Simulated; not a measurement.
Values are calculated unless marked as measured or tabulated.
Species: K. Configuration: [Ar] 4s1.

Code: a radial shooting solver on a logarithmic mesh with Libxc functionals. Model: scalar-relativistic Kohn-Sham, LDA (Slater exchange, Perdew-Wang correlation), spin-polarised, spherical densities, finite nucleus; open shells are filled with parallel spins first; Fermi nuclear charge, rms radius 3.4349 fm.

Energy parts (hartree):
part                       energy
total                  -600.56315
kinetic                 603.75660
electron-nucleus      -1430.83927
Hartree                 258.30987
exchange-correlation    -31.79035

Orbitals (lengths in bohr, moments of r in powers of bohr; <r^-3> diverges for s and p1/2):
orbital  occ.  eigenvalue (hartree)   <1/r>  <r^-3>
1s up       1             -129.0432   18.67       -
1s down     1             -129.0426   18.67       -
2s up       1             -12.94232   3.786       -
2s down     1             -12.94170   3.786       -
2p up       3             -10.28788   3.697   154.6
2p down     3             -10.28731   3.697   154.6
3s up       1              -1.29090   1.101       -
3s down     1              -1.28924   1.102       -
3p up       3              -0.69081  0.9561   14.60
3p down     3              -0.68817  0.9589   14.67
4s up       1              -0.09653  0.2659       -
4s down     0              -0.07322  0.2584       -

The highest occupied level is 4s up at -2.627 eV. Spin moment in Bohr magnetons: 1. For comparison, the ionisation energy in NIST's Atomic Spectra Database is 4.341 eV (measured). In exact Kohn-Sham theory the highest level is minus the ionisation energy, but local and semilocal functionals leave it too shallow, through self-interaction and a potential that decays too fast; potentials with the right tail come closer. The density falls to 0.001 e/bohr^3 at r = 4.45 bohr.

The run behind this took 0.16 s (wall time) on one thread of Arm Neoverse N1. The host was shared with other jobs.
